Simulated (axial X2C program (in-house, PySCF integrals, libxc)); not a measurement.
Testing model relations on FlCl

A bond curve at the PBE0 level, two-component in a model world with the speed of light multiplied by 1.5, was computed with an axial X2C code built on PySCF integrals (basis Fl dyall-v2z [12s13p11d6f], Cl dyall-v2z [6s6p1d] (cores contracted in-house)) for the state Ω = 1/2 (⟨Sz⟩ = -0.46, ⟨Lz⟩ = 0.96 at PBE0). Its fit gives Re = 2.6337 Å, ωe = 279.1 cm⁻¹, ωexe = 0.801 cm⁻¹ and αe = 3.154e-04 cm⁻¹; the masses are 289.0000 and 34.9689 u. Two-component means X2C with spin–orbit coupling and atomic mean-field Coulomb and Gaunt terms.

Task: Find the reduced mass, Be and the force constant.

Result: From the PBE0 values: μ = 31.1944 u. Be = 16.8576/(μ Re²) = 0.07791 cm⁻¹. k = 5.8918×10⁻⁷ μ ωe² = 1.43 mdyn/Å.

Task: Estimate De from a Morse curve and compare with the computed well depth of 3.161 eV to Fl + Cl.

Result: De(Morse) = ωe²/(4ωexe) = 3.014 eV against 3.161 eV computed, a ratio of 0.95. For De the Morse form works well here.

Task: The dipole moment p changes by 6.20 D/Å at Re. What harmonic infrared intensity follows?

Result: I = 42.256 × (dp/dR)²/μ = 52 km/mol.

Task: Where do the fundamental and the first overtone lie?

Result: ν(1←0) = ωe − 2ωexe = 277.5 cm⁻¹; ν(2←0) = 2ωe − 6ωexe = 553.4 cm⁻¹.

Task: A Morse curve ties αe to the other constants (Pekeris). How well does that hold?

Result: αe(Morse) = 6Be²/ωe × (√(ωexe/Be) − 1) = 2.879e-04 cm⁻¹; the PBE0 curve gives 3.154e-04 cm⁻¹, a ratio of 0.91.

One determinant describes the state; a PBE0 search over occupations chose it and may have missed a lower one. Dissociation energies refer to the lowest single-determinant-based atoms at the same level and basis. Density functionals use the spin component along the axis (collinear). The 2c atoms are single determinants rather than J levels; their spin–orbit lowering is only partly caught, and De is too large by that part. This holds for PBE0. Without a current term, density functionals place determinants with orbital angular momentum somewhat too high.

Time and hardware: a run of the calculation behind this (2 atoms in its input) took 7.8 s of wall time on one thread of Intel Xeon at 2.3 GHz. The host was shared, so the time is rough.
